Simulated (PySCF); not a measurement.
Method: TPSSh-D3(BJ)/def2-TZVP // B3LYP-D3(BJ)/def2-TZVP in PySCF 2.14.0. Gas-phase values, no solvent. 

Reference species (SMILES): `[CH]1COC1` (neutral, multiplicity 2).

```yaml
dipole_moment: 1.74 D
```

Changed species: `[CH]1CCO1` (H atom removed from C2; the reference has H atom removed from C1).

Question: Predict the effect on the dipole moment.

Answer: the dipole moment rises by 0.15 D, to 1.89 D.
